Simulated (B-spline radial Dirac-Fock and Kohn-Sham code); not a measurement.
X-ray lines that fill the 2s vacancy in Es⁶⁺

System: the Es⁶⁺ ion, 1s2 2s2 2p6 3s2 3p6 3d10 4s2 4p6 4d10 4f14 5s2 5p6 5d10 5f7 6s2 6p6.

The run's input, task.json:

```json
{"items": [{
  "Z": 99,
  "q": 6,
  "cfg": [[1, 0, 2], [2, 0, 2], [2, 1, 6], [3, 0, 2], [3, 1, 6], [3, 2, 10], [4, 0, 2], [4, 1, 6], [4, 2, 10], [4, 3, 14], [5, 0, 2], [5, 1, 6], [5, 2, 10], [5, 3, 7], [6, 0, 2], [6, 1, 6]],
  "A": 252,
  "rrms": 5.8505,
  "do": ["binding", "quiet", "decay"],
  "holes": ["K", "L1", "L2", "L3", "M1", "M2", "M3", "M4", "M5", "N1", "N2", "N3", "N4", "N5", "N6", "N7"]
}]}
```

Launch: `python xray_run.py task.json out`

Calculated with a radial B-spline solver, using independent-particle rates on relativistic LDA orbitals of the hole state (multipoles up to L = 3, Coulomb Auger matrix elements, transition energies from Dirac-Fock).

| line | multipole | energy (eV) | rate (s⁻¹) | share (%) |
| --- | --- | --- | --- | --- |
| L1-L3 | E1 | 6409.3 | 4.53e+14 | 8.28 |
| Lβ4 (L1-M2) | E1 | 20224.0 | 1.97e+15 | 36.0 |
| Lβ3 (L1-M3) | E1 | 21521.3 | 1.39e+15 | 25.4 |
| L1-M4 | E2 | 22171.8 | 1.07e+14 | 1.95 |
| L1-M5 | E2 | 22420.1 | 1.58e+14 | 2.88 |
| Lγ2 (L1-N2) | E1 | 25097.7 | 5.44e+14 | 9.93 |
| Lγ3 (L1-N3) | E1 | 25451.3 | 4.60e+14 | 8.41 |
| L1-N4 | E2 | 25758.2 | 1.90e+13 | 0.347 |
| L1-N5 | E2 | 25821.4 | 3.08e+13 | 0.562 |
| L1-O2 | E1 | 26436.1 | 1.44e+14 | 2.64 |
| Lγ4 (L1-O3) | E1 | 26526.2 | 1.26e+14 | 2.29 |
| L1-O4 | E2 | 26649.6 | 3.93e+12 | 0.0719 |
| L1-O5 | E2 | 26663.4 | 6.46e+12 | 0.118 |
| L1-P2 | E1 | 26773.5 | 3.06e+13 | 0.558 |
| L1-P3 | E1 | 26792.4 | 2.62e+13 | 0.478 |

The listed lines hold 100.0 % of the radiative rate. The radiative width is 3.60 eV in the length form and 3.64 eV in the velocity form; the two differ because the transition energies are not eigenvalue differences of the potential that gave the orbitals.
